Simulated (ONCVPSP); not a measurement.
# Building the ONCV potential for Bk (Z = 97) (PBE, scalar-relativistic).

ONCVPSP 4.0.1 input, shortened (lines: element, Z, core and valence counts, functional; n l f; lmax; l rc ep ncon nbas qcut; lloc lpopt rc5 dvloc0; l nproj debl; icmod fcfact rcfact), PBE, scalar-relativistic:

```
  Bk 97.00   13    5        4      upf
    1    0    2.00
    2    0    2.00
    2    1    6.00
    3    0    2.00
    3    1    6.00
    3    2   10.00
    4    0    2.00
    4    1    6.00
    4    2   10.00
    4    3   14.00
    5    0    2.00
    5    1    6.00
    5    2   10.00
    5    3    9.00
    6    0    2.00
    6    1    6.00
    6    2    0.50
    7    0    1.50
    3
    0    2.30    0.00    3    7    6.00
    1    2.35    0.00    5   10    4.70
    2    3.20    0.00    5   10    3.40
    3    1.50    0.00    5   10   11.20
    4    3    1.15    3.00
    0    2    4.00
    1    2    2.30
    2    2    1.10
    3    2    3.40
    0    0.00    0.00
```

All-electron outer shells of the reference configuration (PBE, scalar-relativistic, ld1.x):

```tsv
shell	level (eV)	outermost node (bohr)	outermost maximum (bohr)
5d	-121.25	0.39	0.71
6s	-54.29	0.70	1.21
6p	-23.59	0.80	1.47
7s	-3.92	1.59	3.32
5f	-3.43	0.39	0.89
6d	-0.87	0.96	2.46
```

Calculated quality:

| Property | Result |
| --- | --- |
| Cutoffs needed | 53 Ha and 58 Ha (the cutoffs (Ha) at which the residual kinetic energy of the hardest occupied pseudo-wave falls to 1 and 0.1 mHa per electron) |
| Ghost test | ghosts flagged at negative energy: s at -5.0 eV; GHOST(+) flagged for p at 95.7 eV, d at 490.0 eV; a true bound ghost makes a file unfit for plane-wave use |
| Configuration tests | 1 of 4 tests not solved or not reliable |

Generation and tests took about 7 s on one core of a shared server CPU.
